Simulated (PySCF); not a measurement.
## Computed properties of CH4F2OSn, SMILES C[O][SnH]([F])[F]

Sn(H)(F)2(OMe) (CH4F2OSn), SMILES [F][SnH]([F])[O]C. Geometry: B3LYP-D3(BJ)/def2-SVP. The def2 effective core potentials stand for the cores of Sn; spin–orbit coupling is left out. The values are those of a single conformer. All values are computed for the isolated molecule unless a solvent is named; none is compared with measurement here.

**Structure.** The optimised structure has Cs symmetry. All 21 harmonic modes at B3LYP-D3(BJ)/def2-SVP (PySCF) are real, so it is a minimum. With heavy atoms numbered as in [SnH:1]([F:2])([F:3])[O:4][CH3:5], the shortest bond between them is O4–C5 at 1.420 Å and the longest Sn1–O4 at 1.964 Å.

**Vibrations.** The strongest infrared lines (harmonic, unscaled, degenerate partners summed) lie at 1090 cm⁻¹ (206 km/mol, O 52 %, C 44 %), 2993 cm⁻¹ (66 km/mol, H 97 %), 643 cm⁻¹ (61 km/mol, F 84 %, Sn 16 %). The softest mode is at 37 cm⁻¹ and the zero-point energy is 32.6 kcal/mol.

**Electronic structure.** PBE0/def2-TZVP (PySCF) places the frontier levels at -8.51 and -1.90 eV, a gap of 6.61 eV, and gives a dipole moment of 2.16 D and a mean polarisability of 50.0 bohr³. PBE/def2-TZVP (PySCF) at the same geometry gives -6.90 and -2.88 eV, so its gap is 2.59 eV narrower. An orbital gap is neither the optical nor the fundamental gap.

**Excitations.** TDDFT-B3LYP/def2-SVPD (PySCF) has S1 at 4.82 eV (257 nm, f = 0.005, weak); the most intense of the 10 singlets computed lies at 5.72 eV (f = 0.07). T1 (TDA) is at 4.46 eV. TDDFT-PBE/def2-SVPD (PySCF) puts S1 at 4.13 eV. No vertical singlet excitation falls in the visible range (under 3.1 eV).
